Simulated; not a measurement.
The gradient vanishes at this geometry of [AlH3]+.

```xyz
4

Al    -0.1979     0.1437    -0.3896
H      0.7304    -0.5305     1.4391
H     -0.1253     1.6511    -0.0605
H     -0.4072    -1.2644    -0.9891
```
Charge +1, spin multiplicity 2.

Question: Is this stationary point a minimum or a saddle point for frozen-core MP2/def2-TZVP, unrestricted? Give the evidence from the Hessian.

Answer: Minimum. Modes (cm⁻¹): 311, 532, 550, 631, 2081, 2160. At this point <S²> of the reference = 0.75.
